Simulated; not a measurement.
Computed with an electronic-structure code.

Basis-set series for C3H9Ga (`C[CH2][GaH][CH3]`). Charge 0, multiplicity 1. The structure was optimised at the PBE0-D4/def2-TZVP level. It is one conformer, not always the lowest.

```json
{"functional": "PBE0-D4", "basis": "def2-TZVPP", "functions": "267", "energy (Eh)": "-2044.22588", "HOMO (eV)": "-7.24", "LUMO (eV)": "-0.94"}
{"functional": "PBE0-D4", "basis": "def2-QZVPP", "functions": "530", "energy (Eh)": "-2044.27654", "HOMO (eV)": "-7.25", "LUMO (eV)": "-0.99"}
{"functional": "ωB97M-V", "basis": "def2-TZVPP", "functions": "267", "energy (Eh)": "-2044.43657", "HOMO (eV)": "-9.44", "LUMO (eV)": "0.69"}
{"functional": "ωB97M-V", "basis": "def2-QZVPP", "functions": "530", "energy (Eh)": "-2044.48595", "HOMO (eV)": "-9.44", "LUMO (eV)": "0.48"}
```

Task: Give the rows for def2-SVP. (Estimate.)

Result: The calculation gave: 
```csv
functional,basis,functions,energy (Eh),HOMO (eV),LUMO (eV)
PBE0-D4,def2-SVP,119,-2043.84714,-7.21,-0.90
ωB97M-V,def2-SVP,119,-2044.04930,-9.40,0.77
```

Positive LUMOs are unbound and depend on the basis. Scalar relativity is left out up to krypton.

Wall times of runs on this molecule (13 atoms): PBE0-D4/def2-SVP single point, 1.1 s; wB97M-V/def2-SVP single point, 4.4 s; B97M-V/def2-TZVPP single point, 8.5 s; wB97M-V/def2-TZVPP single point, 11 s; wB97M-V/def2-QZVPP single point, 19 s; PBE0-D4/def2-TZVP vibrational analysis, 2.6 min. They ran on 4 threads (processor not recorded). The program was a development build.
